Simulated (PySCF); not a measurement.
H8PSi3, doublet, geometry from GFN2-xTB.

The PySCF input:
```python
from pyscf import gto, scf, dft

mol = gto.Mole()
mol.atom = '''
    Si   -0.53553481    1.95659748   -0.18433632
    P    -0.18297106   -0.03455366    0.70585406
    Si    1.95119675   -0.44171437    0.23864680
    Si   -1.28042654   -1.37952794   -0.68048368
    H    -1.97115061    2.23838223   -0.07004645
    H     0.19729997    2.93848098    0.62251224
    H     2.24448884   -1.78709677    0.72598334
    H     2.72504487    0.56655955    0.95728692
    H     2.22169908   -0.35381557   -1.19799027
    H    -2.68284589   -0.97943007   -0.60603474
    H    -0.79563989   -1.25598825   -2.05686705
    H    -1.08762608   -2.74375946   -0.19623004
'''
mol.basis = 'def2-svp'
mol.spin = 1
mol.verbose = 4
mol.build()

mf = dft.UKS(mol)
mf.xc = 'pbe0'
mf = mf.density_fit(auxbasis='def2-universal-jkfit')
mf.kernel()
```

Problem. Give the <S^2> at the level DF-PBE0/def2-SVP run with PySCF.

Solution. 0.753

Problem. What is the computed HOMO energy (DF-PBE0/def2-SVP)?

Solution. -5.83 eV

Problem. Predict the Mulliken (on the basis functions themselves) charges in atom order from DF-PBE0/def2-SVP.

Solution. Si1 0.15, P2 -0.42, Si3 0.28, Si4 0.28, H5 -0.03, H6 -0.03, H7 -0.04, H8 -0.04, H9 -0.04, H10 -0.04, H11 -0.04, H12 -0.04

Problem. What total energy does DF-PBE0/def2-SVP give?

Solution. -1213.717560 Ha

Problem. What nuclear repulsion energy does DF-PBE0/def2-SVP give?

Solution. 334.6204 Eh

Problem. Estimate the dipole moment that DF-PBE0/def2-SVP returns for this input.

Solution. 0.91 D

These values belong to the state on which the SCF converged, which isn't shown to be the lowest.

Problem. Roughly what does it cost on one core?

Solution. very roughly 24 core-seconds.
